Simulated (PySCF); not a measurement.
Members of one series of related molecules.

All values: CAM-B3LYP/def2-SVPD (PySCF) at PBE0-D3(BJ)/def2-SVP geometries, gas phase, one conformer each. Core orbitals are frozen in the response; Δα² is half the sum of the squared differences of the principal polarisabilities. The calculation is non-relativistic, for germanium too.

Task: Rank by HOMO energy, highest first.
A. `FC[C@@H]1C[O][GeH2][O]1`
B. `C1[C@H]([O][GeH2][O]1)OC=O`
C. `C=N[C@@H]1C[O][GeH2][O]1`

Result: C (-8.91 eV), A (-9.46 eV), B (-9.67 eV).

Task: Rank by vertical ionisation energy (ΔSCF), lowest first.
A. `CC(=O)O[C@H]1C[O][GeH2][O]1`
B. `O=CO[C@@H]1C[O][GeH2][O]1`
C. `C1[O][GeH2][O][C@@H]1N=C`

Result: C (9.71 eV), A (10.28 eV), B (10.47 eV).

Task: Rank by dipole moment, highest first.
A. `[F:1][CH2:2][C@@H:3]1[CH2:4][O:5][GeH2:6][O:7]1` with F1–C2–C3–C4 -58°, C2–C3–C4–O5 -158°, C3–C4–O5–Ge6 31°, C4–O5–Ge6–O7 -14°, O5–Ge6–O7–C3 -9°
B. `[O:1]=[CH:2][O:3][C@@H:4]1[CH2:5][O:6][GeH2:7][O:8]1` with O1–C2–O3–C4 3°, C2–O3–C4–C5 -111°, O3–C4–C5–O6 -80°, C4–C5–O6–Ge7 -24°, C5–O6–Ge7–O8 7°, O6–Ge7–O8–C4 15°
C. `[CH2:1]=[N:2][C@@H:3]1[CH2:4][O:5][GeH2:6][O:7]1` with C1–N2–C3–C4 124°, N2–C3–C4–O5 -90°, C3–C4–O5–Ge6 -29°, C4–O5–Ge6–O7 13°, O5–Ge6–O7–C3 8°
D. `[CH3:1][C:2](=[O:3])[O:4][C@H:5]1[CH2:6][O:7][GeH2:8][O:9]1` with C1–C2–O4–C5 180°, C2–O4–C5–C6 81°, O4–C5–C6–O7 79°, C5–C6–O7–Ge8 24°, C6–O7–Ge8–O9 -6°, O7–Ge8–O9–C5 -16°

Result: B (2.63 D), D (2.41 D), A (1.99 D), C (1.81 D).

All values together:

```json
{"SMILES": "C=N[C@@H]1C[O][GeH2][O]1", "formula": "C3H7GeNO2", "μ (D)": "1.81", "HOMO (eV)": "-8.91", "LUMO (eV)": "0.58", "α (Å³)": "11.13", "Δα (Å³)": "3.15", "electrons": "80", "α per electron (Å³)": "0.139", "ΔSCF removal energy (eV)": "9.71"}
{"SMILES": "CC(=O)O[C@H]1C[O][GeH2][O]1", "formula": "C4H8GeO4", "μ (D)": "2.41", "HOMO (eV)": "-9.52", "LUMO (eV)": "0.50", "α (Å³)": "12.80", "Δα (Å³)": "4.44", "electrons": "96", "α per electron (Å³)": "0.133", "ΔSCF removal energy (eV)": "10.28"}
{"SMILES": "FC[C@@H]1C[O][GeH2][O]1", "formula": "C3H7FGeO2", "μ (D)": "1.99", "HOMO (eV)": "-9.46", "LUMO (eV)": "0.57", "α (Å³)": "10.32", "Δα (Å³)": "2.70", "electrons": "82", "α per electron (Å³)": "0.126", "ΔSCF removal energy (eV)": "10.27"}
{"SMILES": "O=CO[C@@H]1C[O][GeH2][O]1", "formula": "C3H6GeO4", "μ (D)": "2.63", "HOMO (eV)": "-9.67", "LUMO (eV)": "0.42", "α (Å³)": "11.11", "Δα (Å³)": "4.09", "electrons": "88", "α per electron (Å³)": "0.126", "ΔSCF removal energy (eV)": "10.47"}
```

Conformers: `[CH2:1]=[N:2][C@@H:3]1[CH2:4][O:5][GeH2:6][O:7]1` with C1–N2–C3–C4 124°, N2–C3–C4–O5 -90°, C3–C4–O5–Ge6 -29°, C4–O5–Ge6–O7 13°, O5–Ge6–O7–C3 8°; `[CH3:1][C:2](=[O:3])[O:4][C@H:5]1[CH2:6][O:7][GeH2:8][O:9]1` with C1–C2–O4–C5 180°, C2–O4–C5–C6 81°, O4–C5–C6–O7 79°, C5–C6–O7–Ge8 24°, C6–O7–Ge8–O9 -6°, O7–Ge8–O9–C5 -16°; `[F:1][CH2:2][C@@H:3]1[CH2:4][O:5][GeH2:6][O:7]1` with F1–C2–C3–C4 -58°, C2–C3–C4–O5 -158°, C3–C4–O5–Ge6 31°, C4–O5–Ge6–O7 -14°, O5–Ge6–O7–C3 -9°; `[O:1]=[CH:2][O:3][C@@H:4]1[CH2:5][O:6][GeH2:7][O:8]1` with O1–C2–O3–C4 3°, C2–O3–C4–C5 -111°, O3–C4–C5–O6 -80°, C4–C5–O6–Ge7 -24°, C5–O6–Ge7–O8 7°, O6–Ge7–O8–C4 15°.

Timing: 4 timed runs behind this (TDDFT CAM-B3LYP/def2-SVPD; inputs of 14 to 17 atoms) needed 4.6 to 17 min of wall time each, on one thread of Arm Neoverse N1 or Arm Neoverse V1. The hosts were shared with other jobs.
